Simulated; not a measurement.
A set of 12 reactions (group exchange), with CCSD(T)/CBS values in kJ/mol:

| reaction | ΔE |
| --- | --- |
| `O=[C]([SiH3])[GeH2][F]` + CH₄ → `C[C](=O)[GeH2][F]` + SiH₄ | -5.7 |
| `OC[SiH](F)CF` + CH₄ → `C[SiH](F)CO` + `CF` | -18.4 |
| `[F][Zn][CH2][SeH]` + `BC#CC` → `BC#[C][Zn][CH2][SeH]` + `CF` | 115.2 |
| `C=[N][AlH][SH]` + `CCCCCC` → `C=[N][AlH][CH2]C` + `CCCCS` | 134.6 |
| `C[SiH2][AlH][CH2]Cl` + CH₃OH → `C[SiH2][AlH][CH2]O` + `CCl` | 31.2 |
| `CB[TeH]` + CH₃NH₂ → `NCB[TeH]` + CH₄ | 1.9 |
| `OCSP` + `[OH][GeH2][Br]` → `[OH][GeH]([PH2])[Br]` + `OCS` | -13.7 |
| `[CH3][Hf]([F])([F])[F]` + `N#CC(O)S` → `[F][Hf]([F])([F])[SH]` + `CC(O)C#N` | -148.3 |
| `C[C](F)(Cl)[SnH3]` + `N=CI` → `N=[CH][SnH3]` + `CC(F)(Cl)I` | 16.8 |
| `[OH][InH2]` + `C#N` → `N#[C][InH2]` + H₂O | -9.3 |
| `F/C(S)=C\[SiH3]` + `[NH2][AlH][SiH2]O` → `[NH2][Al]([SiH3])[SiH2]O` + `C=C(F)S` | 0.8 |
| `[OH][GeH]([SH])[SeH]` + `[SeH][SiH2][SeH]` → `[SeH][SiH]([SeH])[SeH]` + `[OH][GeH2][SH]` | -2.2 |

Gas-phase electronic energies from the program, PBE0-D4/def2-TZVP geometries. CCSD(T)/CBS is the MP2 limit (def2-TZVPP, def2-QZVPP) plus CCSD(T) − MP2 in def2-TZVPP, frozen cores. This one scheme is used for every species. DFT in def2-TZVPP. Elements past krypton have def2 core potentials. For Br, Ge, Hf, I, In, Se, Sn, Te outer-core shells are correlated without core-valence functions, which leaves a few kJ/mol of doubt a bond. Scalar relativity is left out up to krypton. One conformer a species, not always the lowest. Close contacts that the SMILES don't draw, and that count in the energies: Cl···Al 2.46 Å in `C[SiH2][AlH][CH2]Cl`.

Question: Give the mean, mean absolute and largest difference (level minus CCSD(T)/CBS, kJ/mol) for: PBE0-D4, ωB97X-V, B2PLYP, PBE, r2SCAN, PBE0, HF/def2-TZVPP, MP2/def2-TZVPP, SCS-MP2/def2-TZVPP, CCSD(T)/def2-TZVPP, MP2/def2-QZVPP, SCS-MP2/def2-QZVPP, HF/CBS(def2), CCSD/CBS(def2). (Best estimate.)

Answer: The calculation gave: 
```json
{"level": "PBE0-D4", "mean": "-0.8", "mean absolute": "2.5", "largest": "-8.7"}
{"level": "ωB97X-V", "mean": "-0.4", "mean absolute": "2.1", "largest": "-4.1"}
{"level": "B2PLYP", "mean": "0.3", "mean absolute": "2.7", "largest": "-5.8"}
{"level": "PBE", "mean": "0.7", "mean absolute": "5.5", "largest": "-14.4"}
{"level": "r2SCAN", "mean": "1.7", "mean absolute": "2.6", "largest": "6.7"}
{"level": "PBE0", "mean": "-1.2", "mean absolute": "3.2", "largest": "-9.4"}
{"level": "HF/def2-TZVPP", "mean": "-3.6", "mean absolute": "7.4", "largest": "-17.7"}
{"level": "MP2/def2-TZVPP", "mean": "-0.3", "mean absolute": "3.0", "largest": "8.8"}
{"level": "SCS-MP2/def2-TZVPP", "mean": "-0.8", "mean absolute": "2.8", "largest": "8.5"}
{"level": "CCSD(T)/def2-TZVPP", "mean": "-1.7", "mean absolute": "2.7", "largest": "-12.9"}
{"level": "MP2/def2-QZVPP", "mean": "0.8", "mean absolute": "2.5", "largest": "9.4"}
{"level": "SCS-MP2/def2-QZVPP", "mean": "0.3", "mean absolute": "1.8", "largest": "9.1"}
{"level": "HF/CBS(def2)", "mean": "-3.0", "mean absolute": "7.0", "largest": "-18.4"}
{"level": "CCSD/CBS(def2)", "mean": "-0.5", "mean absolute": "1.2", "largest": "-3.1"}
```

The largest T1 diagnostic in the set is 0.017, for `[OH][InH2]` (customary mark 0.02).

CCSD(T)/CBS is a level of theory with its own doubt, and the functionals carry their triple-zeta basis error, so these figures describe this set and don't rank the functionals.

Wall-clock times of runs on species here (3 to 20 atoms): PBE0-D4/def2-TZVPP single point (45 runs), 0.2 to 8 s each on 2 to 4 threads, plus one NVIDIA H100 GPU for 2 of the runs; wB97X-V/def2-TZVPP single point (45 runs), 0.5 to 17 s each on 2 to 4 threads, plus one NVIDIA H100 GPU for 2 of the runs; CCSD(T)/def2-QZVPP single point (8 runs), 1.4 to 87 s each on 2 threads, plus one NVIDIA H100 GPU for one of the runs; PBE0-D4/def2-TZVP relaxation (45 runs), 0.8 s to 2.4 min each on 2 to 4 threads, plus one NVIDIA H100 GPU for 4 of the runs; CCSD(T)/def2-TZVPP single point (43 runs), 0.3 s to 18 min each on 2 to 4 threads, plus one NVIDIA H100 GPU for 3 of the runs; PBE0-D4/def2-TZVP vibrational analysis (38 runs), 0.8 s to 4.7 min each on 2 to 4 threads, plus one NVIDIA H100 GPU for one of the runs. They ran on various AMD EPYC, Arm Neoverse and Intel Xeon processors (where recorded). Some hosts and some GPUs were shared, so the times are rough. The program was a development build.
